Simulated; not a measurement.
The numbers below are computed, except where a source is named.
Cd+, configuration [Kr] 4d10 5s1 (the NIST ground configuration). Code: a radial shooting solver on a logarithmic mesh with Libxc functionals. Model: Dirac Kohn-Sham, PBE, spin-unpolarised, spherical densities, finite nucleus; Fermi nuclear charge, rms radius 4.6087 fm.

Normalised radial functions P(r) = r R(r) (large component), r in bohr:

| r | 4s1/2 | 5p3/2 |
|---|---|---|
| 0.001048 | 0.0513 | 0.0002 |
| 0.001628 | 0.0752 | 0.0004 |
| 0.002548 | 0.1091 | 0.0008 |
| 0.003956 | 0.1530 | 0.0019 |
| 0.006192 | 0.2062 | 0.0044 |
| 0.009614 | 0.2560 | 0.0096 |
| 0.01505 | 0.2766 | 0.0204 |
| 0.02336 | 0.2185 | 0.0396 |
| 0.03628 | 0.0304 | 0.0680 |
| 0.05678 | -0.2730 | 0.0952 |
| 0.08816 | -0.4567 | 0.0860 |
| 0.138 | -0.1489 | -0.0024 |
| 0.2143 | 0.5317 | -0.1265 |
| 0.3354 | 0.5353 | -0.1078 |
| 0.5207 | -0.5783 | 0.1210 |
| 0.8085 | -1.2488 | 0.2336 |
| 1.265 | -0.6837 | -0.0479 |
| 1.965 | -0.1332 | -0.4431 |
| 3.075 | -0.0070 | -0.5816 |
| 4.775 | -0.0001 | -0.3781 |
| 7.474 | 0.0000 | -0.1036 |
| 11.6 | 0.0000 | -0.0090 |

4s1/2: eigenvalue -114.68 eV, 3 radial nodes at r = 0.0381, 0.153, 0.426 bohr, <r> = 0.879 bohr, 90 % of the charge inside 1.28 bohr. 5p3/2 (empty): eigenvalue -7.273 eV, 3 radial nodes at r = 0.137, 0.423, 1.20 bohr, <r> = 3.49 bohr, 90 % of the charge inside 5.26 bohr.

Cost: the run behind this took 0.14 s on one thread (processor not recorded).
